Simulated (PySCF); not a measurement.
## Static response to an electric field

Species: InEt2(CCH), C6H11In.
Geometry (PBE0-D3(BJ)/def2-SVP, Å), atoms numbered from 1 in this order:
```xyz
18
C6H11In angstrom
In     0.1684    0.1992   -0.0611
C      2.2002   -0.1289    0.6305
C      2.3677   -1.4112    1.4368
H      2.5378    0.7554    1.1938
H      2.8193   -0.1600   -0.2835
H      3.4237   -1.5946    1.7005
H      1.8035   -1.3806    2.3828
H      2.0100   -2.2932    0.8821
C     -0.9818    1.9942   -0.4700
C     -2.3416    1.7277   -1.1016
H     -0.3614    2.6488   -1.1046
H     -1.0843    2.5242    0.4930
H     -2.9079    2.6608   -1.2658
H     -2.2506    1.2279   -2.0789
H     -2.9661    1.0727   -0.4742
C     -0.9030   -1.6152   -0.4074
C     -1.5236   -2.6491   -0.6088
H     -2.0666   -3.5611   -0.7859
```

Level: CAM-B3LYP/def2-SVPD (PySCF), static field, nuclei fixed, core orbitals frozen in the response. The polarisability tensor in these axes (au):

```
x   118.23  -2.48  16.40
y    -2.48 120.48  -3.49
z    16.40  -3.49  85.39
```

Diagonalise the tensor; give its mean and Δα, where Δα² is half the sum of the squared differences of the eigenvalues.

Principal values 78.48, 118.58 and 127.05 au; mean 108.04 au = 16.01 Å³ = 17.81 × 10⁻⁴⁰ C²·m²/J; Δα = 44.94 au (42 % of the mean).

What is the dipole moment, and where does it point?

(0.68, 1.15, 0.18) D, 1.35 D in size, pointing from the negative to the positive side. Measured along this direction, the outermost atoms are H18 at the negative end and H4 at the positive end.

Orientational against electronic polarisability at 500 K (dilute gas, rigid molecules)?

In Gaussian units μ²/3kT = 8.81 Å³ against 16.01 Å³, a ratio of 0.55; the Debye molar polarisation (4π/3)N_A(α + μ²/3kT) is 62.6 cm³/mol, leaving out the vibrational part.

Refractivity n − 1 of an ideal gas of it at 298.15 K and 1 atm, from the electronic α?

N = p/kT = 2.4615 × 10¹⁹ cm⁻³, so n − 1 = 2π × N × 16.01 × 10⁻²⁴ cm³ = 2476 × 10⁻⁶ at long wavelengths, for an ideal gas.

Find the Langevin capture rate constant for H3+ (3.023 u) meeting this molecule (197.990 u), k = 2.342 × 10⁻⁹ cm³/s × √(α in Å³ / reduced mass in u).

The reduced mass is 2.98 u, so k = 5.43 × 10⁻⁹ cm³/s. The formula leaves out the permanent dipole, which adds to the capture rate.

Estimate the molar refractivity from the static electronic polarisability.

Lorentz–Lorenz: R = (4π/3)N_A α = 2.5225 cm³/(mol·Å³) × 16.01 Å³ = 40.4 cm³/mol, in the limit of long wavelengths.

Give the principal axes and the span of the nuclei along them.

Largest value along (0.80, -0.49, 0.35), where the nuclei span 8.18 Å; middle along (0.47, 0.87, 0.14), 6.21 Å; least along (-0.38, 0.05, 0.92), 2.78 Å. The response follows the extents in order.

Isolated species at its PBE0-D3(BJ)/def2-SVP geometry (one conformer only). Atoms past krypton carry effective core potentials; spin–orbit coupling is left out.

Time and hardware: the TDDFT CAM-B3LYP/def2-SVPD run behind this (18 atoms in its input) took 3.5 min (wall time) on one thread of AMD EPYC, with a peak memory of 1.3 GiB. The host was shared with other jobs, which can slow a run.
